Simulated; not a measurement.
Reactions of H₈N₂Si₃, SMILES `N[Si]N([SiH3])[SiH3]`.

Program: an electronic-structure code. Geometries: PBE0-D4/def2-TZVP. ΔE: electronic, gas phase. CCSD(T)/CBS adds triple-zeta CCSD(T) − MP2 to the extrapolated MP2 energy (def2 sets, frozen cores). This one scheme is used for every species, atoms too. Double bonds are as drawn, so ΔE can hold a change between cis and trans. DFT in def2-TZVPP. No spin–orbit coupling; open shells (•) take unrestricted orbitals. Spin–orbit coupling would lower the free atoms: a little for Si. For Br outer-core shells are correlated without core-valence functions, so the limit isn't a true one: a few kJ/mol of doubt a bond, and 10 to 20 or more in all where bonds break to atoms. Scalar relativity is left out up to krypton. Each species was taken in one conformer, which may not be the lowest.

| reaction | ωB97M-V (eV) | revPBE-D4 (eV) |
| --- | --- | --- |
| `N[Si]N([SiH3])[SiH3]` + NH₃ → `N[Si]N` + `[SiH3]N[SiH3]` | 0.03 | 0.13 |
| `N[Si]N([SiH3])[SiH3]` + H–F → `N[Si]F` + `[SiH3]N[SiH3]` | -0.85 | -0.64 |
| `N[Si]N([SiH3])[SiH3]` + H₂S → `N[Si]S` + `[SiH3]N[SiH3]` | -0.05 | -0.08 |
| `N[Si]N([SiH3])[SiH3]` + HBr → `[SiH3]N([SiH3])[Si]Br` + NH₃ | -0.43 | -0.46 |
| `N[Si]N([SiH3])[SiH3]` + `N/C=C\F` → `F[Si]N([SiH3])[SiH3]` + `N/C=C\N` | -1.06 | -0.97 |
| `N[Si]N([SiH3])[SiH3]` + CH₃OH → `CO[Si]N` + `[SiH3]N[SiH3]` | -0.42 | -0.29 |
| `N[Si]N([SiH3])[SiH3]` + H₂S → `[SiH3]N([SiH3])[Si]S` + NH₃ | 0.11 | -0.04 |
| `N[Si]N([SiH3])[SiH3]` + CH₃SH → `CS[Si]N` + `[SiH3]N[SiH3]` | -0.04 | -0.10 |
| `N[Si]N([SiH3])[SiH3]` + HCl → `[SiH3]N([SiH3])[Si]Cl` + NH₃ | -0.45 | -0.47 |
| `N[Si]N([SiH3])[SiH3]` → 8 H• + 2 N• + 3 Si• | 44.50 | 43.42 |

**Question.** Give the CCSD(T)/CBS values in the same order. (Estimate.)

**Answer.** The program gave: 0.07, -0.75, -0.04, -0.46, -1.09, -0.39, 0.07, -0.04, -0.44, 44.29 eV.

Largest T1 diagnostic: 0.014, for `[SiH3]N([SiH3])[Si]S`.

Wall times of runs on species here (2 to 13 atoms): revPBE-D4/def2-TZVPP single point (20 runs), 0.15 to 4.6 s each on 2 to 4 threads, plus one NVIDIA H100 GPU for one of the runs; PBE0-D4/def2-TZVP vibrational analysis (20 runs), 1.2 s to 7.4 min each on 2 to 4 threads, plus one NVIDIA H100 GPU for one of the runs. They ran on various AMD EPYC, Arm Neoverse and Intel Xeon processors (where recorded). Some hosts and some GPUs were shared, so the times are rough. The program was a development build.
